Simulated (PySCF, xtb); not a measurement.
C₂H₄OSe, SMILES C1OC[Se]1.

The structure is a stationary point at PBE-D3(BJ)/def2-SVP. This is a generated structure with no PubChem entry under its InChIKey; it may be hypothetical.

Computed with IEF-PCM-B3LYP/def2-SVP (PySCF).

The values are the electrostatic part of the solvation free energy, E(continuum) − E(gas) at the gas-phase geometry, in a cavity of scaled van der Waals radii (PySCF's table); cavitation and dispersion terms are not included. In vacuum the orbital gap is 4.90 eV. The dipole moment in vacuum is 0.16 D.

Computed values in water (ε = 78.36), n-hexane (ε = 1.88), dichloromethane (ε = 8.93):
```csv
solvent,ε,ΔG(elec) (kcal/mol),dipole (D),gap (eV)
water,78.36,-3.4,0.07,5.01
n-hexane,1.88,-1.2,0.12,4.94
dichloromethane,8.93,-2.9,0.08,4.99
```

For comparison, GFN2-xTB/ALPB(water) (xtb, at the GFN2-xTB geometry, all terms of that model) gives -0.4 kcal/mol.
